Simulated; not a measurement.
Species: Cn. Configuration: [Rn] 5f14 6d10 7s1.5 7p0.5 (fractional occupations, a model configuration). All-electron calculation, Dirac Kohn-Sham, BLYP, spin-unpolarised, spherical densities, finite nucleus; open shells fill j = l - 1/2 first; Fermi nuclear charge, rms radius 6.07 fm (estimated from 0.836 A^(1/3) + 0.57 fm). Program: a radial shooting solver on a logarithmic mesh with Libxc functionals.

Normalised radial functions P(r) = r R(r) (large component), r in bohr:

r	6d3/2	7s1/2
0.000626	0.0000	0.0415
0.001045	0.0001	0.0526
0.001729	0.0003	0.0628
0.002862	0.0008	0.0680
0.004776	0.0025	0.0598
0.007905	0.0077	0.0273
0.01309	0.0231	-0.0336
0.02184	0.0643	-0.0917
0.03614	0.1457	-0.0572
0.05983	0.2220	0.0925
0.09984	0.0941	0.0792
0.1653	-0.2554	-0.1717
0.2736	-0.0932	0.0769
0.4565	0.4400	0.1336
0.7556	-0.1757	-0.3695
1.251	-0.8729	0.2294
2.087	-0.6044	0.7418
3.455	-0.1838	0.4174
5.719	-0.0236	0.0821
9.543	-0.0007	0.0038
15.8	0.0000	0.0000

6d3/2: eigenvalue -10.632 eV, 3 radial nodes at r = 0.115, 0.295, 0.692 bohr, <r> = 1.66 bohr, 90 % of the charge inside 2.52 bohr. 7s1/2: eigenvalue -9.706 eV, 6 radial nodes at r = 0.0101, 0.0447, 0.117, 0.252, 0.511, 1.10 bohr, <r> = 2.46 bohr, 90 % of the charge inside 3.63 bohr.

The run behind this took 0.21 s of wall time on one thread of Arm Neoverse V2. The host was shared, so the time is rough.
